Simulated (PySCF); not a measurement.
States of one metal complex from SC-NEVPT2 in the d shell, PySCF, above the ground state:

```csv
2S+1,degeneracy,energy / cm⁻¹,f (electric dipole)
2,1,0,–
2,1,13238,0
2,1,13314,0
2,1,14533,1.5e-09
2,1,14534,1.5e-09
```

**Question.** Which of these complexes, all computed at model or optimised geometries, gave the data?
A. [Ti(CN)6]3- (d1, octahedral)
B. TiBr3 (d1, trigonal planar)
C. [Cu(NCH)4]2+ (d9, square planar)
D. [TiF4]- (d1, tetrahedral)

**Answer.** C. [Cu(NCH)4]2+ (d9, square planar) has 2A2, then 2A1 at 13238, 2A1 at 13314 cm⁻¹ (NEVPT2). The others: [TiF4]- (d1, tetrahedral) has 2A1 (from 2E), then 2B1 (from 2E) at 4201, 2E (from 2T2) at 7646 cm⁻¹ (NEVPT2); [Ti(CN)6]3- (d1, octahedral) has 2T2g, then 2Eg at 24901 cm⁻¹ (NEVPT2); TiBr3 (d1, trigonal planar) has 2A1', then 2E'' at 3670, 2E' at 13333 cm⁻¹ (NEVPT2).

On [Cu(NCH)4]2+: NEVPT2 lifts 2A1 from 9732 to 13314 cm⁻¹; on the d shell alone such lifts tend to overshoot.

Run times: 4 timed runs behind this (inputs of 4 to 13 atoms) took 2.9 to 45 s of wall time each, on one thread of various Arm Neoverse and Intel Xeon processors. The hosts were shared, so the times are rough.
